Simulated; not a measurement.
def2 core potentials replace the inner electrons of Sn.

Cartesian coordinates (Å):
```xyz
54

Sn     1.8753    -0.0912    -0.1535
O      0.5733     1.6131    -0.2504
Sn    -1.4794     1.8715     0.2286
O     -2.3329    -0.0721     0.0381
Sn    -1.5030    -2.0306     0.1689
O      0.5543    -1.7766    -0.2989
O      1.3410    -0.0576    -2.2227
Sn     0.5015     1.8953    -2.3662
O     -1.5634     1.6415    -1.8957
Sn    -2.8631    -0.0373    -2.0379
O     -1.5813    -1.7343    -1.9467
Sn     0.4810    -1.9955    -2.4238
O      3.5194     1.3295    -0.6622
O      2.5803     2.6440    -2.2783
C      3.5200     2.2560    -1.5227
H      4.4850     2.8148    -1.6341
O      0.1607     4.0511    -1.9861
O     -1.1335     4.0351    -0.1017
C     -0.4844     4.5869    -1.0383
H     -0.4818     5.7072    -1.0269
O     -3.5605     2.6257     0.1494
O     -4.4920     1.3682    -1.5163
C     -4.4934     2.2700    -0.6283
H     -5.4562     2.8316    -0.5148
O     -4.5081    -1.4399    -1.5617
O     -3.5918    -2.7600     0.0631
C     -4.5202    -2.3699    -0.7033
H     -5.4886    -2.9251    -0.6090
O     -1.1784    -4.1867    -0.2289
O      0.1184    -4.1581    -2.1111
C     -0.5349    -4.7162    -1.1819
H     -0.5456    -5.8363    -1.2062
O      2.5520    -2.7682    -2.3578
O      3.5028    -1.5156    -0.6999
C      3.4950    -2.4137    -1.5901
H      4.4546    -2.9779    -1.7194
H     -1.4111     2.0417     1.9374
H     -1.4413    -2.2585     1.8709
H      0.4160     2.0916    -4.0708
H     -3.2578    -0.0098    -3.7097
H      0.3941    -2.1395    -4.1336
C      2.3613    -0.1035     1.9500
C      1.1291    -0.2157     2.8440
C      1.4523    -0.2286     4.3492
C      2.0794     1.0654     4.8717
H      3.0592    -0.9552     2.0784
H      2.9246     0.8381     2.1005
H      0.4349     0.6301     2.6388
H      0.5696    -1.1428     2.5951
H      0.5105    -0.4328     4.9033
H      2.1247    -1.0880     4.5668
H      2.2485     1.0180     5.9662
H      3.0606     1.2727     4.3974
H      1.4232     1.9384     4.6712
```
Charge 0, spin multiplicity 1.

### Question
What dipole moment, HOMO–LUMO gap, LUMO, HOMO and total energy does PBE0-D3(BJ)/def2-SVP // PBE-D3(BJ)/def2-SVP run with an electronic-structure code give?

### Answer

- dipole moment: 1.50 D
- HOMO–LUMO gap: 6.07 eV
- LUMO: -1.72 eV
- HOMO: -7.80 eV
- total energy: -3030.3998 Ha
